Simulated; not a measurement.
Reactions of ClFSi (`F[Si]Cl`).

Gas-phase electronic energies from the program, PBE0-D4/def2-TZVP geometries. CCSD(T)/CBS adds triple-zeta CCSD(T) − MP2 to the extrapolated MP2 energy (def2 sets, frozen cores). Small cases extrapolate CCSD(T) itself. Functionals use def2-TZVPP. Each species was taken in one conformer, which may not be the lowest.

```csv
reaction,r2SCAN-D4 (eV),ωB97M-V (eV),MP2/CBS(def2) (eV)
`F[Si]Cl` + tert-butanol → `CC(C)(C)O[Si]Cl` + H–F,0.27,0.28,0.16
`F[Si]Cl` + H₂ → `F[SiH]` + HCl,1.61,1.54,1.61
`F[Si]Cl` + H₂O → `O[Si]F` + HCl,-0.16,-0.18,-0.14
`F[Si]Cl` + ethane → `CC[Si]F` + HCl,1.70,1.68,1.68
`F[Si]Cl` + H₂O → `O[Si]Cl` + H–F,0.27,0.28,0.24
`F[Si]Cl` + propane → `CC(C)[Si]Cl` + H–F,2.04,2.05,1.90
`F[Si]Cl` + silanol → `F[Si]O[SiH3]` + HCl,-0.26,-0.30,-0.30
`F[Si]Cl` + dimethylamine → `CN(C)[Si]Cl` + H–F,0.49,0.57,0.36
`F[Si]Cl` + `[SiH3]N[SiH3]` → `F[Si]N([SiH3])[SiH3]` + HCl,0.22,0.22,0.17
`F[Si]Cl` + H–F → `F[Si]F` + HCl,-0.50,-0.54,-0.46
```

Task: Give the CCSD(T)/CBS values in the same order. (Estimate.)

Result: the program gave: 0.22, 1.50, -0.16, 1.63, 0.26, 1.93, -0.32, 0.44, 0.17, -0.50 eV.

Largest T1 diagnostic: 0.015, for `F[SiH]`.

Extrapolated directly: `F[Si]Cl` + H₂ → `F[SiH]` + HCl; `F[Si]Cl` + H₂O → `O[Si]F` + HCl; `F[Si]Cl` + H₂O → `O[Si]Cl` + H–F; `F[Si]Cl` + H–F → `F[Si]F` + HCl.

Wall-clock times of runs on species here: PBE0-D4/def2-TZVP vibrational analysis (20 runs), 0.15 s to 3.3 min each. They ran on 2 to 4 threads of various AMD EPYC and Arm Neoverse processors (where recorded), plus one NVIDIA H100 GPU for one of the runs. Some shared hosts and GPUs; development build.
